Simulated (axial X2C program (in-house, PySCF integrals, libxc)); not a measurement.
**Spin–orbit effects down a group: molecules with Co (ions), PBE0**

All values come from calculations with an in-house all-electron X2C program for linear molecules (integrals from PySCF), spin-free (one-electron X2C) or two-component (2c: spin–orbit coupling with atomic mean-field Coulomb and Gaunt terms, which also bring small scalar terms), in Dyall basis sets with cores contracted in-house; open shells are unrestricted.

Basis sets: At dyall-cv3z, Br dyall-cv3z, Cl dyall-av3z, Co dyall-cv3z.

| molecule | spin-free state | Re (Å) | ωe (cm⁻¹) | De (eV) | 2c state | Re 2c (Å) | ωe 2c (cm⁻¹) | De 2c (eV) |
| --- | --- | --- | --- | --- | --- | --- | --- | --- |
| CoCl⁺ | M_S = 3/2, Λ = 2 | 2.021 | 493.2 | 2.98 | Ω = 7/2 | 2.022 | 493.0 | n/a |
| CoBr⁺ | M_S = 3/2, Λ = 2 | 2.146 | 370.9 | 2.77 | Ω = 7/2 | 2.148 | 369.9 | n/a |
| CoAt⁺ | M_S = 3/2, Λ = 3 | 2.456 | 258.8 | 2.35 | Ω = 9/2 | 2.499 | 230.3 | n/a |

(1) Work out the shifts from the spin-free to the two-component result.

Fragments in 2c: Co+ + Cl, Br + Co+, At + Co+. Each entry is the lowest single determinant of a limited PBE0 search at one distance. De goes to single-determinant-based atoms at the same level (for ions the charge split of lowest energy) and is withheld (n/a) where an atom does not fit its ground term or J level. Main or longest-lived isotopes. One determinant is a doubtful description, or other states lie close, for CoCl⁺, CoBr⁺, CoAt⁺; these need not be ground states, and all values refer to the states named. With several unpaired electrons the Ω given is that of one determinant, not necessarily of the lowest component. The functionals have no current term, which raises determinants with orbital currents.

## Answers

(1) 

```json
{"molecule": "CoCl⁺", "2c state": "Ω = 7/2", "ΔRe (Å)": "0.001", "Δωe (cm⁻¹)": "-0.2", "ΔDe (eV)": "n/a"}
{"molecule": "CoBr⁺", "2c state": "Ω = 7/2", "ΔRe (Å)": "0.002", "Δωe (cm⁻¹)": "-1.0", "ΔDe (eV)": "n/a"}
{"molecule": "CoAt⁺", "2c state": "Ω = 9/2", "ΔRe (Å)": "0.043", "Δωe (cm⁻¹)": "-28.5", "ΔDe (eV)": "n/a"}
```

Shifts of one unit in the last digit are rounding.

Run times: 6 timed runs behind this (inputs of 2 atoms) took 3.4 to 16 s of wall time each (median 6.9 s), on one thread of various Arm Neoverse and Intel Xeon processors. The hosts were shared with other jobs.
